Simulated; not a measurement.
Results of a calculation; reference values are marked as such.
Cf3+, 95 electrons, occupied as [Rn] 5f9.

Level of theory: scalar-relativistic Kohn-Sham, SCAN, spin-polarised, spherical densities, finite nucleus; open shells are filled with parallel spins first (spin-orbit coupling, left out, can overturn this in heavy ions); meta-GGA in the generalised Kohn-Sham scheme; Fermi nuclear charge, rms radius 5.84 fm (estimated from 0.836 A^(1/3) + 0.57 fm) (a radial shooting solver on a logarithmic mesh with Libxc functionals).

Energy parts (hartree):
| part | energy |
|---|---|
| total | -32916.3411 |
| kinetic | 39792.7787 |
| electron-nucleus | -84218.5213 |
| Hartree | 12039.9800 |
| exchange-correlation | -530.5786 |

Orbitals (lengths in bohr, moments of r in powers of bohr; r(90%) holds 90 % of the orbital's charge):
1s up: occ. 1; eigenvalue (hartree) -4985.274; r(90%) 0.0231; <r^4> 1.390e-07; <1/r> 138.0; <r> 0.01240
1s down: occ. 1; eigenvalue (hartree) -4985.275; r(90%) 0.0231; <r^4> 1.390e-07; <1/r> 138.0; <r> 0.01240
2s up: occ. 1; eigenvalue (hartree) -957.7769; r(90%) 0.0815; <r^4> 0.00001839; <1/r> 32.61; <r> 0.05196
2s down: occ. 1; eigenvalue (hartree) -957.7750; r(90%) 0.0815; <r^4> 0.00001839; <1/r> 32.61; <r> 0.05196
2p up: occ. 3; eigenvalue (hartree) -777.0074; r(90%) 0.0809; <r^4> 0.00001795; <1/r> 26.21; <r> 0.04935
2p down: occ. 3; eigenvalue (hartree) -777.0057; r(90%) 0.0809; <r^4> 0.00001795; <1/r> 26.21; <r> 0.04935
3s up: occ. 1; eigenvalue (hartree) -248.0991; r(90%) 0.197; <r^4> 0.0006458; <1/r> 11.95; <r> 0.1342
3s down: occ. 1; eigenvalue (hartree) -248.0774; r(90%) 0.197; <r^4> 0.0006457; <1/r> 11.95; <r> 0.1342
3p up: occ. 3; eigenvalue (hartree) -198.4854; r(90%) 0.210; <r^4> 0.0008123; <1/r> 10.17; <r> 0.1400
3p down: occ. 3; eigenvalue (hartree) -198.4602; r(90%) 0.210; <r^4> 0.0008122; <1/r> 10.17; <r> 0.1400
3d up: occ. 5; eigenvalue (hartree) -159.3965; r(90%) 0.198; <r^4> 0.0006350; <1/r> 9.351; <r> 0.1279
3d down: occ. 5; eigenvalue (hartree) -159.3736; r(90%) 0.198; <r^4> 0.0006349; <1/r> 9.351; <r> 0.1279
4s up: occ. 1; eigenvalue (hartree) -66.61401; r(90%) 0.412; <r^4> 0.01261; <1/r> 5.227; <r> 0.2888
4s down: occ. 1; eigenvalue (hartree) -66.59597; r(90%) 0.412; <r^4> 0.01262; <1/r> 5.226; <r> 0.2888
4p up: occ. 3; eigenvalue (hartree) -50.40006; r(90%) 0.452; <r^4> 0.01809; <1/r> 4.526; <r> 0.3136
4p down: occ. 3; eigenvalue (hartree) -50.38433; r(90%) 0.452; <r^4> 0.01809; <1/r> 4.525; <r> 0.3136
4d up: occ. 5; eigenvalue (hartree) -35.44657; r(90%) 0.479; <r^4> 0.02240; <1/r> 4.082; <r> 0.3246
4d down: occ. 5; eigenvalue (hartree) -35.42718; r(90%) 0.479; <r^4> 0.02237; <1/r> 4.082; <r> 0.3245
4f up: occ. 7; eigenvalue (hartree) -20.18647; r(90%) 0.485; <r^4> 0.02344; <1/r> 3.740; <r> 0.3158
4f down: occ. 7; eigenvalue (hartree) -20.15530; r(90%) 0.485; <r^4> 0.02337; <1/r> 3.741; <r> 0.3157
5s up: occ. 1; eigenvalue (hartree) -16.06825; r(90%) 0.831; <r^4> 0.2112; <1/r> 2.395; <r> 0.5906
5s down: occ. 1; eigenvalue (hartree) -15.97938; r(90%) 0.830; <r^4> 0.2104; <1/r> 2.402; <r> 0.5896
5p up: occ. 3; eigenvalue (hartree) -10.93334; r(90%) 0.945; <r^4> 0.3512; <1/r> 2.051; <r> 0.6665
5p down: occ. 3; eigenvalue (hartree) -10.82188; r(90%) 0.945; <r^4> 0.3520; <1/r> 2.056; <r> 0.6659
5d up: occ. 5; eigenvalue (hartree) -5.86134; r(90%) 1.12; <r^4> 0.6772; <1/r> 1.726; <r> 0.7701
5d down: occ. 5; eigenvalue (hartree) -5.73709; r(90%) 1.12; <r^4> 0.6880; <1/r> 1.726; <r> 0.7712
5f up: occ. 7; eigenvalue (hartree) -1.25519; r(90%) 1.76; <r^4> 4.409; <1/r> 1.187; <r> 1.114
5f down: occ. 2; eigenvalue (hartree) -1.13406; r(90%) 1.82; <r^4> 5.030; <1/r> 1.172; <r> 1.136
6s up: occ. 1; eigenvalue (hartree) -3.13060; r(90%) 1.84; <r^4> 4.982; <1/r> 1.023; <r> 1.293
6s down: occ. 1; eigenvalue (hartree) -3.08880; r(90%) 1.85; <r^4> 5.112; <1/r> 1.017; <r> 1.300
6p up: occ. 3; eigenvalue (hartree) -1.92435; r(90%) 2.29; <r^4> 11.96; <1/r> 0.8031; <r> 1.598
6p down: occ. 3; eigenvalue (hartree) -1.87946; r(90%) 2.31; <r^4> 12.26; <1/r> 0.8011; <r> 1.606

The highest occupied level is 5f down at -30.859 eV. The density falls to 0.001 e/bohr^3 at r = 3.36 bohr. The electron density at the nucleus is 1.149e+07 e/bohr^3 (large components only). Summed over all electrons, <r^2> = 49.19 bohr^2, which gives a Langevin (diamagnetic) susceptibility term of -39 x 10^-6 cm^3/mol. Spin moment in Bohr magnetons: 5. The spin density at the nucleus is -43.24 e/bohr^3 (1s 0.10, 2s -5.12, 3s -23.98, 4s 23.35, 5s -80.40, 6s 42.80).

Cost: the run behind this took 0.3 s (wall time) on one thread (processor not recorded).
